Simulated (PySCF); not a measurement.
Choosing a molecule for a target property.

Species are written as SMILES; each is one conformer at its optimised geometry, gas phase, non-relativistic unless stated. Electronic properties by PySCF.

Dipoles, sizes and rotational constants follow the conformer. The torsions of the flexible species, by atom-mapped SMILES:
- `[CH2:1]=[C:2]=[C:3]([CH3:4])[n:5]1[cH:6][cH:7][cH:8][c:9]1[CH:10]=[CH2:11]`: C2–C3–N5–C6 -144°, C8–C9–C10–C11 17°
- `[CH3:1][c:2]1[cH:3][cH:4][cH:5][c:6]([C@H:7]([CH3:8])[C:9]#[N:10])[cH:11]1`: C5–C6–C7–C8 -103°
- `[CH2:1]=[CH:2][C@H:3]1[CH:4]=[CH:5][P@:6](=[CH2:7])([CH3:8])[CH:9]=[CH:10]1`: C1–C2–C3–C4 119°
- `[CH3:1][c:2]1[cH:3][p:4]([CH:5]2[CH2:6][CH2:7]2)[cH:8][c:9]1[CH3:10]`: C3–P4–C5–C6 100°
- `[CH3:1][SiH:2]([CH3:3])[CH2:4][CH2:5][C:6]#[C:7][C:8]#[N:9]`: C1–Si2–C4–C5 -64°, Si2–C4–C5–C6 -178°
- `[SiH3:1][O:2][SiH2:3][O:4][SiH2:5][n:6]1[cH:7][cH:8][n:9][cH:10]1`: Si1–O2–Si3–O4 5°, O2–Si3–O4–Si5 9°, Si3–O4–Si5–N6 40°, O4–Si5–N6–C7 39°
- `[CH3:1][CH2:2][CH2:3][PH:4][c:5]1[cH:6][cH:7][cH:8][cH:9][cH:10]1`: C1–C2–C3–P4 -178°, C2–C3–P4–C5 -166°, C3–P4–C5–C6 -80°

Problem. Wanted: dipole moment between 1.4 D and 1.8 D (PBE0/pcSseg-1) and HOMO–LUMO gap below 6 eV (PBE0/pcSseg-1), at GFN2-xTB geometries. Which candidate meets both?
A. `[SiH3]O[SiH2]O[SiH2]n1ccnc1`
B. `C=C=C(C)n1cccc1C=C`
C. `Cc1cccc([C@H](C)C#N)c1`
D. `CC1=CP(C2CC2)C=C1C`
E. `C1[P@](C=C[C@@H](C=C)C=1)(=C)C`
F. `CC1=C(F)CC=C1`
G. `C[SiH](C)CCC#CC#N`

Solution. D. Computed values:
| species | dipole moment | HOMO–LUMO gap |
| --- | --- | --- |
| CC1=C(F)CC=C1 | 1.17 D | 5.74 eV |
| CC1=CP(C2CC2)C=C1C | 1.57 D | 5.40 eV |
| C=C=C(C)n1cccc1C=C | 1.99 D | 5.11 eV |
| [SiH3]O[SiH2]O[SiH2]n1ccnc1 | 2.62 D | 6.87 eV |
| C1[P@](C=C[C@@H](C=C)C=1)(=C)C | 3.41 D | 4.46 eV |
| Cc1cccc([C@H](C)C#N)c1 | 3.88 D | 6.77 eV |
| C[SiH](C)CCC#CC#N | 5.84 D | 7.10 eV |

Problem. Wanted: HOMO energy below -7 eV (PBE0/pcSseg-1) and smallest rotational constant below 0.55 GHz (GFN2-xTB), at GFN2-xTB geometries. Which candidate meets both?
A. `C1C(C1)p1cc(c(c1)C)C`
B. `CC(n1cccc1C=C)=C=C`
C. `C=C[C@H]1C=C[P@](=C)(C)C=C1`
D. `N#CC#CCC[SiH](C)C`
E. `CC1=C(F)CC=C1`
F. `CCCPc1ccccc1`

Solution. D. Computed values:
```
                    species  HOMO energy  smallest rotational constant
          N#CC#CCC[SiH](C)C     -8.13 eV                     0.382 GHz
               CCCPc1ccccc1     -6.60 eV                     0.500 GHz
       C1C(C1)p1cc(c(c1)C)C     -6.31 eV                     0.608 GHz
              CC1=C(F)CC=C1     -6.14 eV                     1.700 GHz
         CC(n1cccc1C=C)=C=C     -5.68 eV                     0.666 GHz
C=C[C@H]1C=C[P@](=C)(C)C=C1     -5.14 eV                     0.737 GHz
```

Cost: 8 timed runs behind this (PBE0/pcSseg-1 NMR shielding; inputs of 14 to 23 atoms) took 16 to 92 s of wall time each (median 57 s), on one thread of Arm Neoverse N1 or Arm Neoverse V1 (where recorded). Some hosts were shared with other jobs.
